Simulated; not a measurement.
Results of a calculation; reference values are marked as such.
Species: Ru II. Configuration: [Kr] 4d7 (the NIST ground configuration). Code: a radial shooting solver on a logarithmic mesh with Libxc functionals. Model: non-relativistic Kohn-Sham, r2SCAN, spin-polarised, spherical densities, point nucleus; open shells are filled with parallel spins first (spin-orbit coupling, left out, can overturn this in heavy ions); meta-GGA in the generalised Kohn-Sham scheme; relativity is left out, which matters for an element this heavy.

Unscreened Slater integrals over Kohn-Sham orbitals (eV). They are taken over the spin-up orbitals. Empty in this configuration: 5s.

integral     value
F0(4d,4d)   15.584
F2(4d,4d)   7.6678
F4(4d,4d)   4.9650
F0(4d,4p)   17.865
F2(4d,4p)   8.6438
G1(4d,4p)   10.786
G3(4d,4p)   6.5520
F0(4d,4s)   18.368
G2(4d,4s)   7.8746
F0(4d,5s)   9.6152
G2(4d,5s)   1.7382
F0(4p,4p)   21.371
F2(4p,4p)   11.236
F0(4p,4s)   22.228
G1(4p,4s)   15.171
F0(4p,5s)   10.024
G1(4p,5s)  0.62433
F0(4s,4s)   23.205
F0(4s,5s)   10.101
G0(4s,5s)  0.41401
F0(5s,5s)   7.9110

Derived for the open shells (J is the average intra-shell exchange parameter used in DFT+U). 4d: Racah B = F2/49 - 5 F4/441 = 0.1002 eV, C = 35 F4/441 = 0.3940 eV, C/B = 3.93, F4/F2 = 0.648, J = (F2 + F4)/14 = 0.9023 eV.

Run time: the calculation behind this needed 0.14 s of wall time on one thread (processor not recorded).
